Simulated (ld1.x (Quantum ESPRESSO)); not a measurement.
**Th: one change to a TM semilocal potential, before and after**

ld1.x (Quantum ESPRESSO) 7.5 input, shortened:

```
&input
   title='Th', zed=90., rel=1, dft='PBE', iswitch=3,
   config='[Rn] 5f0 6d2 7s2 7p0'
 /
 &inputp
   pseudotype=1, tm=.true., lloc=0,
   nlcc=.true., rcore=0.70
 /
4
7P  2  1   0.00   0.00  3.15  3.15  0.0
6D  3  2   2.00   0.00  3.00  3.00  0.0
5F  4  3   0.00   0.00  1.35  1.35  0.0
7S  1  0   2.00   0.00  3.45  3.45  0.0
 &test
   configts(1)='5f0 6d2 7s2 7p0'
 /
```

Change: all radii but the core radius scaled by about 1.21 (s 4.20, p 3.82, d 3.64, f 1.64 bohr).

Cutoffs: the cutoffs (Ry, on a coarse ladder) from which the occupation-weighted sum of valence levels, in a spherical-Bessel basis at the reference potential, stays within 10 and 1 mRy of its value at 400 Ry; they do not see the model core or the augmentation charge, which bear on the density cutoff. Errors are all-electron minus pseudo energies relative to the spin-unpolarised reference configuration.

How do hardness, ghosts and transferability respond?

Both files are so soft that the ladder of cutoffs tells neither apart; the number of tests that count goes from 6 to 7; of the 6 tests that both files solve, the error grows in 0 and shrinks in 1 by more than 15 % and 0.3 meV (median size 48.8 → 44.8 meV); neither file shows a bound ghost at the reference potential, the only one tested. A semilocal file is local in each channel, so a ghost entry of none says nothing of the separable form that plane-wave codes build from it.

```tsv
quantity	base	changed
cutoff, loose	8 Ry	8 Ry
cutoff, tight	10 Ry	10 Ry
bound ghosts	none	none
tests counted (converged, no solver errors)	6 of 7	7 of 7
error for 5f0 6d2 7s1 7p0, meV [ΔE 6.89 eV]	-9.3	-8.9
error for 5f0 6d2 7s0 7p0, meV [ΔE 19.07 eV]	-59	-65
error for 5f0 6d1 7s0 7p0, meV [ΔE 37.89 eV]	-248	-283
error for 5f0 6d2 7s1.5 7p0, meV [ΔE 2.81 eV]	-2.3	-2.1
error for 5f0 6d1 7s2 7p0, meV [ΔE 6.20 eV]	-39	-29
error for 5f0 6d3 7s0 7p0, meV [ΔE 7.80 eV]	-69	-61
```

Base: The cutoffs count occupied waves only; the empty 5f level needs 90 Ry at the loose tolerance. Tests not counted: 5f0 6d2 7s0 7p1 (solver errors, printed error -49.0 eV). These tests converged, but a pseudo level misses the all-electron one widely, so the file describes the atom poorly there or has found another state: 5f0 6d1 7s0 7p0: empty 7p by 4.9 eV. Changed file: The cutoffs count occupied waves only; the empty 5f level needs 80 Ry at the loose tolerance.

Timing: of two timed runs behind this, the shorter took 2.2 s of wall time and the longer 2.3 s, on one thread (processor not recorded).
